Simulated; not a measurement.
A set of 12 reactions (redistribution), with CCSD(T)/CBS values in kJ/mol:

| reaction | ΔE |
| --- | --- |
| `C[Si](F)(F)F` + `FC[BH][AlH2]` → `F[Si](F)(F)[AlH2]` + `CBCF` | 9.4 |
| `[SiH3]C[S][GaH2]` + `BC=C` → `[BH2][GaH2]` + `C=CSC[SiH3]` | 173.9 |
| `OC[S][GeH3]` + `BC1C=N1` → `[GeH3][CH]1C=N1` + `BSCO` | -20.1 |
| `B[N](C)[ZnH]` + `C#CB[SiH2]C` → `C#C[BH][ZnH]` + `BN(C)[SiH2]C` | -18.8 |
| `C=C([SiH3])C[SiH3]` + `C=C(C)[SiH2]F` → `C=C(C)[SiH2][SiH3]` + `C=C([SiH3])CF` | 213.1 |
| `CNB(N)O` + `FB(F)F` → `NB(O)F` + `CNB(F)F` | -34.1 |
| `N[CH2][GaH][SiH3]` + `B[S][GeH3]` → `B[S][GaH][SiH3]` + `N[CH2][GeH3]` | -51.3 |
| `[Br][GeH2][Br]` + `F[Si](F)(Cl)Br` → `[F][GeH2][Br]` + `F[Si](Cl)(Br)Br` | 78.7 |
| `FC[BH][SnH3]` + `NBO` → `OBCF` + `N[BH][SnH3]` | -23.9 |
| `O=[CH][GeH2][AlH2]` + `BN(C)[SiH2]C` → `C[SiH2][N](C)[AlH2]` + `[BH2][GeH2][CH]=O` | 85.8 |
| `C=[CH][SnH2][Br]` + `O[Si](F)(Cl)Br` → `C=[CH][SnH2][F]` + `O[Si](Cl)(Br)Br` | 110.8 |
| `C=NB(O)F` + `BC([SiH3])B[SiH3]` → `BB(O)N=C` + `FC([SiH3])B[SiH3]` | 316.8 |

Program: an electronic-structure code. Geometries: PBE0-D4/def2-TZVP. ΔE: electronic, gas phase. CCSD(T)/CBS adds triple-zeta CCSD(T) − MP2 to the extrapolated MP2 energy (def2 sets, frozen cores). This one scheme is used for every species. Functionals use def2-TZVPP. B3LYP here is the variant with VWN-RPA as its local correlation; programs differ in this. Elements past krypton have def2 core potentials. For Br, Ga, Ge, Sn outer-core shells are correlated without core-valence functions, which leaves a few kJ/mol of doubt a bond. Scalar relativity is left out up to krypton. One conformer a species, not always the lowest. Close contacts that the SMILES don't draw, and that count in the energies: Al···F 2.14 Å in `FC[BH][AlH2]`.

Task: Give the mean, mean absolute and largest difference (level minus CCSD(T)/CBS, kJ/mol) for: r2SCAN-D4, PBE0-D4, B3LYP-D4, ωB97X-V, r2SCAN, PBE0, B3LYP, MP2/def2-TZVPP, SCS-MP2/def2-TZVPP, CCSD/def2-TZVPP, CCSD(T)/def2-TZVPP, MP2/def2-QZVPP, SCS-MP2/def2-QZVPP, MP2/CBS(def2). (Best estimate.)

Result: the program gave:
```json
{"level": "r2SCAN-D4", "mean": "-1.6", "mean absolute": "4.8", "largest": "-12.1"}
{"level": "PBE0-D4", "mean": "-3.7", "mean absolute": "6.3", "largest": "-21.5"}
{"level": "B3LYP-D4", "mean": "-3.4", "mean absolute": "5.4", "largest": "-19.9"}
{"level": "ωB97X-V", "mean": "-3.8", "mean absolute": "4.7", "largest": "-14.8"}
{"level": "r2SCAN", "mean": "-1.7", "mean absolute": "4.9", "largest": "-12.8"}
{"level": "PBE0", "mean": "-4.0", "mean absolute": "7.0", "largest": "-23.3"}
{"level": "B3LYP", "mean": "-4.1", "mean absolute": "6.8", "largest": "-26.9"}
{"level": "MP2/def2-TZVPP", "mean": "2.7", "mean absolute": "3.7", "largest": "16.0"}
{"level": "SCS-MP2/def2-TZVPP", "mean": "0.8", "mean absolute": "2.2", "largest": "8.2"}
{"level": "CCSD/def2-TZVPP", "mean": "0.2", "mean absolute": "1.6", "largest": "5.1"}
{"level": "CCSD(T)/def2-TZVPP", "mean": "-0.1", "mean absolute": "1.6", "largest": "-4.7"}
{"level": "MP2/def2-QZVPP", "mean": "3.0", "mean absolute": "3.9", "largest": "16.7"}
{"level": "SCS-MP2/def2-QZVPP", "mean": "1.1", "mean absolute": "2.8", "largest": "11.8"}
{"level": "MP2/CBS(def2)", "mean": "2.9", "mean absolute": "4.2", "largest": "17.8"}
```

The largest T1 diagnostic in the set is 0.016, for `C#C[BH][ZnH]` (customary mark 0.02).

CCSD(T)/CBS is a level of theory with its own doubt, and the functionals carry their triple-zeta basis error, so these figures describe this set and don't rank the functionals.

Wall-clock times of runs on species here (4 to 15 atoms): PBE0-D4/def2-TZVPP single point (47 runs), 0.35 to 6 s each on 2 to 4 threads; r2SCAN-D4/def2-TZVPP single point (47 runs), 0.75 to 9 s each on 2 to 4 threads; wB97X-V/def2-TZVPP single point (47 runs), 0.75 to 14 s each on 2 to 4 threads; MP2/def2-QZVPP single point (43 runs), 4.3 to 46 s each on 2 to 4 threads, plus one NVIDIA H100 GPU for 2 of the runs; PBE0-D4/def2-TZVP relaxation (47 runs), 2.3 s to 2.5 min each on 2 to 4 threads, plus one NVIDIA H100 GPU for 2 of the runs; PBE0-D4/def2-TZVP vibrational analysis (34 runs), 5.5 s to 4.9 min each on 2 to 4 threads, plus one NVIDIA H100 GPU for one of the runs. They ran on various AMD EPYC, Arm Neoverse and Intel Xeon processors (where recorded). Some hosts and some GPUs were shared, so the times are rough. The program was a development build.
